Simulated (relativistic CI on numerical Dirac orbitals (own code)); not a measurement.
Level scheme of Rn⁴⁷⁺

Calculated at this level of theory: Dirac-Coulomb-Breit CI, KLI orbitals optimised for each configuration, model QED, unscaled Slater integrals (own radial code, finite nucleus).

CI space (outside the closed core [Ar] 3d10): 4s²4p⁶4d³, 4s²4p⁶4d²4f, 4s²4p⁵4d⁴, 4s4p⁶4d⁴, 4s4p⁶4d³4f, 4s²4p⁶4d²5s, 4s²4p⁶4d4f5s, 4s²4p⁶4d²5p, 4s²4p⁶4d²5d, 4s²4p⁵4d³5s, 4s²4p⁶4d4f², 4s²4p⁶4f³, 4s4p⁶4d4f³, 4s²4p⁶4f²5s, 4s²4p⁶4f²5p, 4s²4p⁶4d5s², 4s²4p⁶4f5s², 4s4p⁶4d4f5s², 4s²4p⁶5s²5p. Double excitations out of closed p, d and f shells are left out; levels of such configurations are missing from the list, as are those of other unlisted configurations, and high levels can miss mixing partners. These lack a partner that the ground configuration has and come out too high: 4s²4p⁶4d²5d, 4s²4p⁵4d³5s.

The lowest level is 4s²4p⁶4d³ ⁴F3/2, with 43 % of that term; Hund's rules for 4s²4p⁶4d³ give ⁴F with J = 3/2, in agreement.

| No. | Configuration | Term | J | E (cm⁻¹) | % | Landé g | Lifetime (s) | jj configuration (%) |
| --- | --- | --- | --- | --- | --- | --- | --- | --- |
| 1 | 4s²4p⁶4d³ | ⁴F | 3/2 | 0 | 43 | 0.734 |  | 4d3/2^3 (99) |
| 2 | 4s²4p⁶4d³ | ⁴F | 5/2 | 298358 | 81 | 1.058 | 1.65e-06 | 4d3/2^2 4d5/2 (99) |
| 3 | 4s²4p⁶4d³ | ⁴P | 3/2 | 320796 | 38 | 1.169 | 2.10e-06 | 4d3/2^2 4d5/2 (99) |
| 4 | 4s²4p⁶4d³ | ²G | 7/2 | 342508 | 50 | 1.039 | 7.08e-04 | 4d3/2^2 4d5/2 (98) |
| 5 | 4s²4p⁶4d³ | ⁴P | 1/2 | 342642 | 57 | 1.806 | 5.57e-06 | 4d3/2^2 4d5/2 (100) |
| 6 | 4s²4p⁶4d³ | ²H | 9/2 | 344116 | 47 | 1.035 | 3.68e+01 | 4d3/2^2 4d5/2 (99) |
| 7 | 4s²4p⁶4d³ | ²D | 5/2 | 435732 | 46 | 1.232 | 1.85e-05 | 4d3/2^2 4d5/2 (97) |
| 8 | 4s²4p⁶4d³ | ⁴F | 7/2 | 632720 | 68 | 1.127 | 9.32e-07 | 4d3/2 4d5/2^2 (99) |
| 9 | 4s²4p⁶4d³ | ⁴F | 9/2 | 654716 | 50 | 1.133 | 1.59e-06 | 4d3/2 4d5/2^2 (98) |
| 10 | 4s²4p⁶4d³ | ⁴P | 3/2 | 668272 | 40 | 1.107 | 8.16e-07 | 4d3/2 4d5/2^2 (99) |
| 11 | 4s²4p⁶4d³ | ²P | 1/2 | 680866 | 57 | 1.518 | 1.23e-06 | 4d3/2 4d5/2^2 (100) |
| 12 | 4s²4p⁶4d³ | ⁴P | 5/2 | 684940 | 43 | 1.308 | 1.49e-06 | 4d3/2 4d5/2^2 (97) |
| 13 | 4s²4p⁶4d³ | ²H | 11/2 | 695705 | 100 | 1.085 | 4.01e-06 | 4d3/2 4d5/2^2 (100) |
| 14 | 4s²4p⁶4d³ | ²D | 5/2 | 723107 | 43 | 1.088 | 2.50e-06 | 4d3/2 4d5/2^2 (98) |
| 15 | 4s²4p⁶4d³ | ²F | 7/2 | 726535 | 77 | 1.085 | 3.14e-06 | 4d3/2 4d5/2^2 (99) |
| 16 | 4s²4p⁶4d³ | ²D | 3/2 | 802943 | 81 | 0.874 | 1.68e-06 | 4d3/2 4d5/2^2 (97) |
| 17 | 4s²4p⁶4d³ | ²G | 9/2 | 986791 | 49 | 1.167 | 8.03e-07 | 4d5/2^3 (99) |
| 18 | 4s²4p⁶4d³ | ²P | 3/2 | 1036607 | 43 | 1.149 | 7.65e-07 | 4d5/2^3 (98) |
| 19 | 4s²4p⁶4d³ | ²D | 5/2 | 1077245 | 58 | 1.169 | 6.51e-07 | 4d5/2^3 (98) |
| 20 | 4s²4p⁵4d⁴ | ⁴P° | 3/2 | 1643860 | 21 | 1.438 | 9.53e-11 | 4p3/2^3 4d3/2^4 (95) |
| 21 | 4s²4p⁵4d⁴ | ⁶D° | 5/2 | 1905832 | 27 | 1.491 | 8.90e-11 | 4p3/2^3 4d3/2^3 4d5/2 (95) |
| 22 | 4s²4p⁵4d⁴ | ⁴P° | 1/2 | 1944565 | 28 | 1.781 | 4.64e-11 | 4p3/2^3 4d3/2^3 4d5/2 (97) |
| 23 | 4s²4p⁵4d⁴ | ⁴D° | 7/2 | 1948462 | 23 | 1.276 | 9.02e-11 | 4p3/2^3 4d3/2^3 4d5/2 (93) |
| 24 | 4s²4p⁵4d⁴ | ⁴F° | 9/2 | 1952980 | 29 | 1.212 | 1.13e-10 | 4p3/2^3 4d3/2^3 4d5/2 (95) |
| 25 | 4s²4p⁵4d⁴ | ²D° | 3/2 | 1953809 | 26 | 1.286 | 1.04e-10 | 4p3/2^3 4d3/2^3 4d5/2 (96) |
| 26 | 4s²4p⁵4d⁴ | ⁴G° | 11/2 | 1979113 | 32 | 1.155 | 2.12e-10 | 4p3/2^3 4d3/2^3 4d5/2 (97) |
| 27 | 4s²4p⁵4d⁴ | ²G° | 7/2 | 1984267 | 23 | 1.082 | 7.76e-11 | 4p3/2^3 4d3/2^3 4d5/2 (94) |
| 28 | 4s²4p⁵4d⁴ | ⁴F° | 5/2 | 2006512 | 24 | 1.042 | 5.82e-11 | 4p3/2^3 4d3/2^3 4d5/2 (94) |
| 29 | 4s²4p⁵4d⁴ | ⁴D° | 3/2 | 2020088 | 23 | 1.426 | 7.92e-11 | 4p3/2^3 4d3/2^3 4d5/2 (91) |
| 30 | 4s²4p⁵4d⁴ | ⁴D° | 5/2 | 2037580 | 24 | 1.230 | 4.06e-11 | 4p3/2^3 4d3/2^3 4d5/2 (92) |
| 31 | 4s²4p⁵4d⁴ | ²G° | 9/2 | 2054477 | 30 | 1.129 | 2.65e-10 | 4p3/2^3 4d3/2^3 4d5/2 (95) |
| 32 | 4s²4p⁵4d⁴ | ⁴F° | 7/2 | 2065244 | 25 | 1.145 | 1.63e-10 | 4p3/2^3 4d3/2^3 4d5/2 (94) |
| 33 | 4s²4p⁵4d⁴ | ⁴G° | 5/2 | 2076452 | 26 | 0.852 | 4.55e-12 | 4p3/2^3 4d3/2^3 4d5/2 (70) |
| 34 | 4s²4p⁵4d⁴ | ⁴D° | 1/2 | 2120273 | 28 | 0.770 | 1.83e-12 | 4p3/2^3 4d3/2^3 4d5/2 (72) |
| 35 | 4s²4p⁵4d⁴ | ²D° | 3/2 | 2120364 | 27 | 0.807 | 2.71e-12 | 4p3/2^3 4d3/2^3 4d5/2 (63) |
| 36 | 4s²4p⁵4d⁴ | ⁶D° | 7/2 | 2219167 | 30 | 1.332 | 6.55e-11 | 4p3/2^3 4d3/2^2 4d5/2^2 (89) |
| 37 | 4s²4p⁵4d⁴ | ⁶D° | 9/2 | 2225385 | 30 | 1.255 | 1.60e-10 | 4p3/2^3 4d3/2^2 4d5/2^2 (92) |
| 38 | 4s²4p⁶4d²4f | ⁴H° | 7/2 | 2234935 | 43 | 0.833 | 5.09e-10 | 4d3/2^2 4f5/2 (93) |
| 39 | 4s²4p⁵4d⁴ | ⁶D° | 3/2 | 2240248 | 23 | 1.494 | 4.32e-11 | 4p3/2^3 4d3/2^2 4d5/2^2 (90) |
| 40 | 4s²4p⁶4d²4f | ⁴I° | 9/2 | 2242693 | 54 | 0.830 | 5.00e-10 | 4d3/2^2 4f5/2 (93) |
| 41 | 4s²4p⁵4d⁴ | ⁴D° | 1/2 | 2249214 | 31 | 1.487 | 9.90e-11 | 4p3/2^3 4d3/2^2 4d5/2^2 (98) |
| 42 | 4s²4p⁵4d⁴ | ⁴G° | 11/2 | 2256105 | 30 | 1.197 | 2.02e-10 | 4p3/2^3 4d3/2^2 4d5/2^2 (96) |
| 43 | 4s²4p⁵4d⁴ | ⁴D° | 7/2 | 2265801 | 31 | 1.168 | 5.14e-11 | 4p3/2^3 4d3/2^2 4d5/2^2 (84) |
| 44 | 4s²4p⁵4d⁴ | ⁴F° | 5/2 | 2266419 | 23 | 1.286 | 6.71e-11 | 4p3/2^3 4d3/2^2 4d5/2^2 (87) |
| 45 | 4s²4p⁵4d⁴ | ⁴D° | 5/2 | 2273306 | 35 | 1.290 | 4.71e-11 | 4p3/2^3 4d3/2^2 4d5/2^2 (83) |

Energies count from the lowest computed level; ° marks odd parity; lifetimes are radiative, by E1, M1, E2, M2, E3 decay to levels of this space only. Filled j subshells are mostly left out of the jj labels.

The mean weight of the leading LS term, summed over parents, in these 45 levels is 40 %, and that of the leading jj configuration (from the same eigenvectors) 94 %, so jj coupling describes them better and the LS labels are nominal.

At this charge energies of transitions that change n are usually good to better than 1 %, and those within a shell (Δn = 0) to a few per cent.

LS names give the leading component of a level, which can be under half, so a name can repeat, a term be missing and a line seem to break the LS rules.

Time and hardware: the calculation behind this took 1.4 s on one thread of Arm Neoverse V2. The host was shared with other jobs, which can slow a run.
